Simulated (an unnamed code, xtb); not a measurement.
**Two isomers of C5H6BCl**

Structure a: `CC1=CB(Cl)C=C1`, a singlet. Structure b: `CC1=CC=CB1Cl`, a singlet. Both are isolated molecules in the gas phase, relaxed with PBE-D3(BJ)/def2-SVP.

Energies in hartree; the thermal terms are from GFN2-xTB frequencies at re-optimised GFN2-xTB minima (ideal gas, soft modes damped towards free rotors, one conformer each, 298.15 K, 1 atm) and include the zero-point energy:

```
                              a           b
E, CCSD(T)/def2-SVP  −677.691089  −677.687601
    E, MP2/def2-SVP  −677.593488  −677.589748
  E, MP2/def2-TZVPP  −678.192673  −678.188706
  zero-point energy     0.095481     0.095384
       H(298 K) − E     0.103695     0.103662
       G(298 K) − E     0.063529     0.063324
```

Q: Correct the CCSD(T) difference for the basis set by the MP2 change, then work out ΔE, ΔE₀, ΔH and ΔG for a → b in kJ/mol (1 Eh = 2625.50 kJ/mol) and the equilibrium ratio [b]/[a].

A: 1. Differences b − a: CCSD(T) +0.003488, MP2 in the small set +0.003740, MP2 in the large set +0.003967 Eh.
2. ΔE = +0.003488 + (+0.003967 − (+0.003740)) = +0.003715 Eh = +9.75 kJ/mol.
3. ΔE₀ = ΔE + ΔZPE = +0.003715 + (−0.000097) Eh = +9.50 kJ/mol.
4. ΔH = ΔE + (−0.000033) Eh = +9.67 kJ/mol.
5. ΔG = ΔE + (−0.000205) Eh = +9.22 kJ/mol, so ΔS = (ΔH − ΔG)/T = +1.5 J/(mol K).
6. kT = 0.9442 mEh, so K = [b]/[a] = exp(−ΔG/kT) = exp(−3.72) ≈ 0.024.

Structure a is favoured at this temperature. An error of 4 kJ/mol in ΔG would change K by a factor of 5. Mirror images and further conformers aren't counted.

As drawn, both hold the same kinds of bond in the same numbers.

Other levels gave ΔE = +8.5 (GFN2-xTB); +9.7 (HF/STO-3G, GFN2-xTB geometries); +11.6 (r2SCAN-D4/def2-SVP, GFN2-xTB geometries); +8.8 (PBE-D3(BJ)/def2-SVP); +10.8 (HF/def2-SVP); +9.8 (MP2/def2-SVP); +9.2 (CCSD(T)/def2-SVP) kJ/mol. The correlated steps freeze 11 core orbitals. Programs: unnamed code, xtb 6.7.1.

Wall-clock times with 13 atoms in the input: unnamed code (10 runs), 0.2 to 15 s each. They ran on 2 threads of Intel Xeon 6975P-C (Granite Rapids). The hosts were shared, and the unnamed code was a development build.
